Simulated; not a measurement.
Program: an electronic-structure code. Geometries: PBE0-D4/def2-TZVP. ΔE: electronic, gas phase. CBS: MP2 limit from def2 TZ/QZ plus the TZ coupled-cluster correction, frozen cores. Functionals use def2-TZVPP. One conformer a species, not always the lowest.

`CB(C)[SiH2]F` + `O[SiH](O)O` → `O[SiH](O)O[SiH2]F` + `CBC`  (cleavage of the Si–B bond)

(1) Is it downhill or uphill in electronic energy at CCSD(T)/CBS, and by how much? (Estimate.)

(2) What do these levels give: PBE, CAM-B3LYP, CCSD(T)/def2-TZVPP, MP2/def2-QZVPP, SCS-MP2/def2-QZVPP, CCSD/CBS(def2)? (Best estimate.)

Largest T1 diagnostic among the species: 0.012.

## Answers

(1) The calculation gave: Downhill: ΔE = -1.56 eV.

(2) The calculation gave: PBE -1.29, CAM-B3LYP -1.61, CCSD(T)/def2-TZVPP -1.55, MP2/def2-QZVPP -1.63, SCS-MP2/def2-QZVPP -1.67, CCSD/CBS(def2) -1.60 eV.

In def2-TZVPP, CCSD(T) changes the Hartree–Fock value by +0.29 eV (the triples alone add +0.04 eV) and MP2 changes it by +0.23 eV. From r2SCAN to r2SCAN0 (25 % exact exchange), in def2-TZVPP and without D4, ΔE moves by −0.05 eV. Leaving LDA and LC-ωPBE aside and taking each functional with its dispersion term where it has one, the values, not all of them listed here, spread over 0.40 eV, from BHLYP-D4 to revPBE-D4.

Wall times of runs on species here (8 to 13 atoms): revPBE-D4/def2-TZVPP single point (4 runs), 1.1 to 2.7 s each; PBE0-D4/def2-TZVP vibrational analysis (4 runs), 88 s to 2.1 min each. They ran on 2 to 4 threads of Intel Xeon Platinum 8488C (where recorded). Some hosts were shared with other jobs. The program was a development build.
